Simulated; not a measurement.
Results of a calculation; reference values are marked as such.
Species: Rn4+. Configuration: [Xe] 4f14 5d10 6s1 6p3 (not the ground configuration).

Level of theory: Dirac Kohn-Sham, BP86, spin-unpolarised, spherical densities, point nucleus; open shells are shared between the two j in proportion to 2j + 1 (a radial shooting solver on a logarithmic mesh with Libxc functionals).

Energy parts (Ry):
| part | energy |
|---|---|
| total | -47238.9427 |
| kinetic | 56079.2137 |
| electron-nucleus | -120179.5213 |
| Hartree | 17712.2339 |
| exchange-correlation | -850.8690 |

Orbitals (lengths in bohr, moments of r in powers of bohr; r(max) is where P^2 peaks; r(90%) holds 90 % of the orbital's charge):
[
 {"orbital": "1s1/2", "occ.": "2", "eigenvalue (Ry)": "-7240.554", "r(90%)": "0.0277", "r(max)": "0.009112", "<r^2>": "0.0003148"},
 {"orbital": "2s1/2", "occ.": "2", "eigenvalue (Ry)": "-1319.875", "r(90%)": "0.0984", "r(max)": "0.05362", "<r^2>": "0.004691"},
 {"orbital": "2p1/2", "occ.": "2", "eigenvalue (Ry)": "-1269.727", "r(90%)": "0.0857", "r(max)": "0.03889", "<r^2>": "0.003277"},
 {"orbital": "2p3/2", "occ.": "4", "eigenvalue (Ry)": "-1067.408", "r(90%)": "0.0982", "r(max)": "0.04707", "<r^2>": "0.004451"},
 {"orbital": "3s1/2", "occ.": "2", "eigenvalue (Ry)": "-326.1849", "r(90%)": "0.240", "r(max)": "0.1510", "<r^2>": "0.03035"},
 {"orbital": "3p1/2", "occ.": "2", "eigenvalue (Ry)": "-303.4992", "r(90%)": "0.231", "r(max)": "0.1403", "<r^2>": "0.02746"},
 {"orbital": "3p3/2", "occ.": "4", "eigenvalue (Ry)": "-257.7395", "r(90%)": "0.255", "r(max)": "0.1567", "<r^2>": "0.03371"},
 {"orbital": "3d3/2", "occ.": "4", "eigenvalue (Ry)": "-221.0376", "r(90%)": "0.229", "r(max)": "0.1212", "<r^2>": "0.02553"},
 {"orbital": "3d5/2", "occ.": "6", "eigenvalue (Ry)": "-211.4634", "r(90%)": "0.236", "r(max)": "0.1257", "<r^2>": "0.02721"},
 {"orbital": "4s1/2", "occ.": "2", "eigenvalue (Ry)": "-80.31216", "r(90%)": "0.511", "r(max)": "0.3379", "<r^2>": "0.1435"},
 {"orbital": "4p1/2", "occ.": "2", "eigenvalue (Ry)": "-70.32473", "r(90%)": "0.517", "r(max)": "0.3347", "<r^2>": "0.1446"},
 {"orbital": "4p3/2", "occ.": "4", "eigenvalue (Ry)": "-58.82176", "r(90%)": "0.566", "r(max)": "0.3674", "<r^2>": "0.1741"},
 {"orbital": "4d3/2", "occ.": "4", "eigenvalue (Ry)": "-42.69820", "r(90%)": "0.583", "r(max)": "0.3569", "<r^2>": "0.1776"},
 {"orbital": "4d5/2", "occ.": "6", "eigenvalue (Ry)": "-40.55630", "r(90%)": "0.599", "r(max)": "0.3666", "<r^2>": "0.1875"},
 {"orbital": "4f5/2", "occ.": "6", "eigenvalue (Ry)": "-19.51659", "r(90%)": "0.635", "r(max)": "0.3186", "<r^2>": "0.1936"},
 {"orbital": "4f7/2", "occ.": "8", "eigenvalue (Ry)": "-18.99878", "r(90%)": "0.643", "r(max)": "0.3230", "<r^2>": "0.1990"},
 {"orbital": "5s1/2", "occ.": "2", "eigenvalue (Ry)": "-18.10523", "r(90%)": "1.09", "r(max)": "0.7203", "<r^2>": "0.6610"},
 {"orbital": "5p1/2", "occ.": "2", "eigenvalue (Ry)": "-14.48626", "r(90%)": "1.16", "r(max)": "0.7486", "<r^2>": "0.7380"},
 {"orbital": "5p3/2", "occ.": "4", "eigenvalue (Ry)": "-12.07196", "r(90%)": "1.28", "r(max)": "0.8221", "<r^2>": "0.8966"},
 {"orbital": "5d3/2", "occ.": "4", "eigenvalue (Ry)": "-6.87514", "r(90%)": "1.54", "r(max)": "0.9184", "<r^2>": "1.246"},
 {"orbital": "5d5/2", "occ.": "6", "eigenvalue (Ry)": "-6.54299", "r(90%)": "1.59", "r(max)": "0.9448", "<r^2>": "1.324"},
 {"orbital": "5f5/2", "occ.": "0", "eigenvalue (Ry)": "-1.89633", "r(90%)": "3.16", "r(max)": "1.560", "<r^2>": "4.770"},
 {"orbital": "5f7/2", "occ.": "0", "eigenvalue (Ry)": "-1.87615", "r(90%)": "3.20", "r(max)": "1.592", "<r^2>": "4.904"},
 {"orbital": "6s1/2", "occ.": "1", "eigenvalue (Ry)": "-4.62905", "r(90%)": "2.46", "r(max)": "1.599", "<r^2>": "3.358"},
 {"orbital": "6p1/2", "occ.": "1", "eigenvalue (Ry)": "-3.65071", "r(90%)": "2.76", "r(max)": "1.768", "<r^2>": "4.194"},
 {"orbital": "6p3/2", "occ.": "2", "eigenvalue (Ry)": "-3.25336", "r(90%)": "3.01", "r(max)": "1.948", "<r^2>": "5.023"},
 {"orbital": "6d3/2", "occ.": "0", "eigenvalue (Ry)": "-2.03601", "r(90%)": "3.93", "r(max)": "2.502", "<r^2>": "8.455"},
 {"orbital": "6d5/2", "occ.": "0", "eigenvalue (Ry)": "-1.98919", "r(90%)": "4.02", "r(max)": "2.563", "<r^2>": "8.830"},
 {"orbital": "7s1/2", "occ.": "0", "eigenvalue (Ry)": "-1.88601", "r(90%)": "4.89", "r(max)": "3.357", "<r^2>": "13.57"},
 {"orbital": "7p1/2", "occ.": "0", "eigenvalue (Ry)": "-1.56486", "r(90%)": "5.54", "r(max)": "3.796", "<r^2>": "17.37"}
]

The highest occupied level is 6p3/2 at -44.264 eV. The density falls to 0.001 e/bohr^3 at r = 3.62 bohr.

The calculation behind this took 0.29 s of wall time on one thread (processor not recorded).
